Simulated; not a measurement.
**C$_{4}$H$_{12}$N⁺ ··· CH$_{2}$O**

The pair of C$_{4}$H$_{12}$N⁺ (SMILES C[N+](C)(C)C, atoms 1–17) and CH$_{2}$O (SMILES C=O, atoms 18–21), both closed shells, in one local arrangement (a lower one may exist), relaxed at PBE0-D4/def2-TZVP:

| atom | x (Å) | y (Å) | z (Å) |
| --- | --- | --- | --- |
| C1 | 0.6463 | 1.0505 | -0.8092 |
| N2 | -0.0978 | -0.2386 | -0.8668 |
| C3 | -1.4260 | -0.0703 | -0.2118 |
| C4 | 0.6800 | -1.2843 | -0.1448 |
| C5 | -0.2872 | -0.6446 | -2.2843 |
| H6 | 0.0691 | 1.8133 | -1.3291 |
| H7 | 0.7827 | 1.3229 | 0.2353 |
| H8 | 1.6118 | 0.9203 | -1.2953 |
| H9 | -1.9599 | -1.0182 | -0.2552 |
| H10 | -1.9855 | 0.6943 | -0.7483 |
| H11 | -1.2656 | 0.2302 | 0.8222 |
| H12 | 0.1246 | -2.2202 | -0.1774 |
| H13 | 0.8205 | -0.9597 | 0.8843 |
| H14 | 1.6429 | -1.4074 | -0.6379 |
| H15 | -0.8304 | -1.5877 | -2.3133 |
| H16 | 0.6883 | -0.7637 | -2.7529 |
| H17 | -0.8555 | 0.1268 | -2.8012 |
| C18 | 0.4119 | 1.0123 | 3.6829 |
| O19 | 0.2704 | 0.6942 | 2.5307 |
| H20 | 1.4027 | 0.9981 | 4.1691 |
| H21 | -0.4432 | 1.3320 | 4.3033 |

Program: an electronic-structure code. Basis: def2-TZVPPD, with def2-QZVPPD for the basis limit. Cores are frozen in the correlated methods. B3LYP uses VWN-RPA correlation. Extrapolation: Hartree–Fock as exp(−7.88 √X), correlation as X^−2.97. Interaction energies count from these two fragments, frozen as in the pair, with the counterpoise correction; negative means bound.

(1) What is the interaction energy by CCSD(T) at an estimated basis limit (MP2 extrapolated from triple and quadruple zeta, plus CCSD(T) − MP2 in triple zeta)? (To be estimated.)

(2) Which atoms make the shortest contact between the fragments?

The T1 diagnostic stays at or below 0.016.

## Answers

(1) The calculation gives: -47.4 kJ/mol. Hartree–Fock alone gives -41.7 kJ/mol at the basis limit. It counts from the two fragments frozen as in the pair.

The same quantity by other methods in triple zeta, and each one's difference from that estimate:
```csv
method,E_int (kJ/mol),difference
PBE-D4,-46.1,1.2
revPBE-D4,-43.1,4.3
BLYP-D4,-45.2,2.2
r2SCAN-D4,-46.1,1.3
B97M-V,-47.1,0.3
PBE0-D4,-47.9,-0.5
B3LYP-D4,-47.9,-0.5
HSE06-D4,-47.7,-0.3
wB97X-V,-48.6,-1.2
wB97M-V,-48.2,-0.8
B2PLYP,-43.2,4.2
HF,-41.7,5.7
MP2,-45.9,1.4
CCSD,-44.9,2.5
CCSD(T),-45.7,1.7
```
Differences are method less estimate.

(2) H11 and O19, 2.34 Å apart.

Basis-set superposition shift (counterpoise-corrected less uncorrected): CCSD(T) 2.8; MP2 2.8; HF 0.2; PBE0-D4 0.1; wB97M-V 0.1 kJ/mol.

For scale, one of the runs: CCSD(T)/def2-TZVPPD, 500 basis functions (an equivalent command: `dft run in.yaml --threads 4 --backend cuda`). Time: 33 s of wall clock on 4 CPU threads and a share of one NVIDIA H100; the host was shared. Peak host memory: 1.1 GiB.
